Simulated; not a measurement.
Values are calculated unless marked as measured or tabulated.
The mendelevium ion Md18+, configuration [Hg] 5f3. Level of theory: scalar-relativistic Kohn-Sham, BLYP, spin-polarised, spherical densities, finite nucleus; open shells are filled with parallel spins first (spin-orbit coupling, left out, can overturn this in heavy ions); Fermi nuclear charge, rms radius 5.89 fm (estimated from 0.836 A^(1/3) + 0.57 fm) (a radial shooting solver on a logarithmic mesh with Libxc functionals).

Radial electron density D(r) = 4 pi r^2 rho(r):

r (bohr)   D(r) (e/bohr)   spin D(r)
0.0005693          18.50  -0.0000508
0.0006575          22.17  -0.0000607
0.0007532          26.20  -0.0000714
0.000863           30.87  -0.0000838
0.0009966          36.57  -0.0000987
0.001142           42.72   -0.000115
0.001319           50.12   -0.000134
0.001511           57.95   -0.000154
0.001731           66.60   -0.000176
0.001999           76.59   -0.000201
0.00229            86.69   -0.000226
0.002624           97.25   -0.000254
0.00303            108.6   -0.000284
0.003472           119.2   -0.000316
0.003977           129.1   -0.000351
0.004593           138.2   -0.000394
0.005263           144.9   -0.000446
0.006078           149.5   -0.000519
0.006963           151.1   -0.000618
0.007978           149.8   -0.000761
0.009213           145.7   -0.000983
0.01056            140.2    -0.00128
0.01209            134.7    -0.00169
0.01397            130.9    -0.00227
0.016              131.3    -0.00294
0.01833            137.2    -0.00369
0.02117            150.0    -0.00450
0.02426            166.7    -0.00511
0.02801            185.5    -0.00538
0.03209            199.2    -0.00504
0.03677            204.6    -0.00380
0.04246            198.9   -0.000914
0.04865            185.1     0.00454
0.05574            170.1      0.0155
0.06437            162.3      0.0397
0.07375            167.9      0.0857
0.08517            184.2       0.178
0.09758            198.0       0.325
0.1118             197.5       0.547
0.1291             177.3       0.859
0.1479             149.4        1.19
0.1695             130.4        1.46
0.1957             130.9        1.58
0.2242             143.6        1.43
0.2569             149.5        1.01
0.2967             134.2       0.413
0.3399             103.9      0.0135
0.3925             72.80       0.130
0.4497             56.45       0.947
0.5152             51.68        2.33
0.595              49.35        3.88
0.6817             42.93        4.80
0.781              32.48        4.80
0.902              20.84        3.87
1.033              12.04        2.58
1.184              6.072        1.39
1.367              2.436       0.562
1.567             0.8152       0.183
1.809             0.1884      0.0404
2.073            0.03335     0.00689
2.375           0.003871    0.000786
2.743          0.0002327   0.0000479

D(r) has 4 maxima, at r = 0.00702, 0.0368, 0.104, 0.251 bohr, and minima at 0.0148, 0.0649, 0.181 bohr, inside which lie 1.81, 10.68, 30.11 electrons.

Time and hardware: the calculation behind this took 0.32 s (wall time) on one thread (processor not recorded).
